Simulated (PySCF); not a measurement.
**Substituent chemical shifts**

Parent skeleton `[CH2:1]=[C:2]([SiH3:3])[CH:4]=[NH:5]`; one hydrogen on atom 5 is replaced by X. Hydrogens on one atom are averaged.

Equivalent nuclei averaged, non-relativistic Hamiltonian, a single conformation, gas phase. Structure optimised with GFN2-xTB; shieldings: GIAO PBE0/pcSseg-1; PySCF 2.14.0 with density-fitted response routines.

Scale: 13C, 29Si, 1H against TMS; NH3 for 15N (reference shieldings calculated alike).

Problem. Give δ (ppm) for X = CH2CF3, CHO, COCH3, tBu, vinyl, allyl, iPr, cBu, cPr.

Solution. 
| X | SMILES | C1 | C2 | Si3 | C4 | N5 | H(C1) | H(Si3) | H(C4) |
| --- | --- | --- | --- | --- | --- | --- | --- | --- | --- |
| CH2CF3 | C=C([SiH3])/C=N\CC(F)(F)F | 138.7 | 150.6 | -68.1 | 177.6 | 360.9 | 6.04 | 4.26 | 8.66 |
| CHO | C=C([SiH3])/C=N/C=O | 148.9 | 144.4 | -68.4 | 152.3 | 393.9 | 6.94 | 4.34 | 8.02 |
| COCH3 | C=C([SiH3])/C=N\C(C)=O | 155.2 | 150.1 | -69.6 | 158.5 | 399.1 | 6.70 | 4.18 | 7.53 |
| tBu | C=C([SiH3])/C=N/C(C)(C)C | 142.7 | 157.6 | -80.2 | 170.3 | 418.5 | 6.59 | 4.13 | 8.46 |
| vinyl | C=C/N=C/C(=C)[SiH3] | 146.3 | 155.6 | -76.2 | 169.7 | 385.5 | 6.66 | 4.23 | 8.06 |
| allyl | C=CC/N=C\C(=C)[SiH3] | 137.9 | 153.3 | -73.3 | 169.3 | 381.5 | 6.06 | 4.18 | 8.35 |
| iPr | C=C([SiH3])/C=N\C(C)C | 137.3 | 153.2 | -71.6 | 165.8 | 403.3 | 6.01 | 4.20 | 8.22 |
| cBu | C=C([SiH3])/C=N\C1CCC1 | 140.1 | 148.4 | -71.1 | 164.8 | 402.7 | 5.94 | 4.17 | 8.09 |
| cPr | C=C([SiH3])/C=N/C1CC1 | 141.4 | 154.9 | -76.9 | 167.6 | 400.4 | 6.44 | 4.05 | 8.40 |

Problem. Which position responds most, and to which substituents?

Solution. N5: from 360.9 ppm with CH2CF3 to 418.5 ppm with tBu.

Experimental scales use liquid or dissolved standards, which lie at an offset from isolated NH3 (liquid NH3: subtract about 20 ppm). Unscaled 15N shifts of sp2 nitrogen come out 20 to 40 ppm too high even then.

Cost: 9 timed runs behind this (PBE0/pcSseg-1 NMR shielding; inputs of 14 to 24 atoms) needed 48 s to 2.8 min of wall time each (median 84 s), on one thread of Intel Xeon at 2.5 GHz. The hosts were shared with other jobs.
